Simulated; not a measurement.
Species: Dy. Configuration: [Xe] 4f10 6s2 (the NIST ground configuration). Method: scalar-relativistic Kohn-Sham, LDA (Slater exchange, Perdew-Wang correlation), spin-polarised, spherical densities, finite nucleus; open shells are filled with parallel spins first (spin-orbit coupling, left out, can overturn this in heavy ions); Fermi nuclear charge, rms radius 5.2218 fm; computed with a radial shooting solver on a logarithmic mesh with Libxc functionals.

Local quantities along the radius. ELF = 1/(1 + alpha^2) is the electron localisation function; alpha = (tau - tau_W)/tau_unif compares the Pauli kinetic energy density with that of the uniform gas (summed over spins). tau is taken from the large components.

| r (bohr) | ELF | alpha |
|---|---|---|
| 0.001416 | 0.999 | 0.02502 |
| 0.001918 | 0.999 | 0.02709 |
| 0.002621 | 0.999 | 0.03080 |
| 0.003581 | 0.999 | 0.03719 |
| 0.004892 | 0.998 | 0.04849 |
| 0.006683 | 0.995 | 0.06977 |
| 0.00913 | 0.987 | 0.1138 |
| 0.01237 | 0.957 | 0.2117 |
| 0.0169 | 0.824 | 0.4616 |
| 0.02309 | 0.496 | 1.009 |
| 0.03155 | 0.328 | 1.432 |
| 0.0431 | 0.510 | 0.9796 |
| 0.05888 | 0.731 | 0.6067 |
| 0.0798 | 0.659 | 0.7190 |
| 0.109 | 0.359 | 1.338 |
| 0.1489 | 0.507 | 0.9855 |
| 0.2035 | 0.739 | 0.5936 |
| 0.278 | 0.427 | 1.158 |
| 0.3798 | 0.325 | 1.441 |
| 0.5147 | 0.711 | 0.6370 |
| 0.7031 | 0.571 | 0.8659 |
| 0.9606 | 0.330 | 1.424 |
| 1.312 | 0.528 | 0.9459 |
| 1.793 | 0.509 | 0.9824 |
| 2.43 | 0.164 | 2.260 |
| 3.319 | 0.205 | 1.969 |
| 4.535 | 0.826 | 0.4588 |
| 6.195 | 0.957 | 0.2117 |
| 8.464 | 0.855 | 0.4114 |
| 11.56 | 0.077 | 3.473 |

On this mesh the ELF has minima near r = 0.032, 0.11, 0.32, 0.96, 2.9 bohr, which separate the shells, and maxima near 0.069 (0.74), 0.20 (0.74), 0.51 (0.71), 1.5 (0.58), 6.2 (0.96).

Time and hardware: the run behind this took 0.27 s on one thread (processor not recorded).
